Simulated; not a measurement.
The numbers below are computed, except where a source is named.
C I, configuration [He] 2s2 2p1.5 3s0.5 (fractional occupations, a model configuration).

Level of theory: Dirac Kohn-Sham, BLYP, spin-unpolarised, spherical densities, finite nucleus; open shells fill j = l - 1/2 first; Fermi nuclear charge, rms radius 2.4702 fm (a radial shooting solver on a logarithmic mesh with Libxc functionals).

Energy parts (hartree):
total: -37.70859
kinetic: 37.63310
electron-nucleus: -87.21289
Hartree: 16.89176
exchange-correlation: -5.02056

Orbitals (lengths in bohr, moments of r in powers of bohr; r(90%) holds 90 % of the orbital's charge):
orbital,occ.,eigenvalue (hartree),<r^4>,r(90%)
1s1/2,2,-10.23221,0.02611,0.486
2s1/2,2,-0.62268,15.07,2.43
2p1/2,1.5,-0.30943,29.68,2.83
2p3/2,0,-0.30905,29.76,2.83
3s1/2,0.5,-0.04657,4864,10.4
3p1/2,0,-0.01749,22270,15.1
3p3/2,0,-0.01748,22300,15.1

The highest occupied level is 3s1/2 at -1.267 eV. The configuration is held as typed, so some empty levels lie below it. The density falls to 0.001 e/bohr^3 at r = 3.61 bohr.

Run on one thread of a shared host, so times are rough (Arm Neoverse V2): 0.06 s of CPU time, 0.06 s wall, 17 iterations on 2381 mesh points.
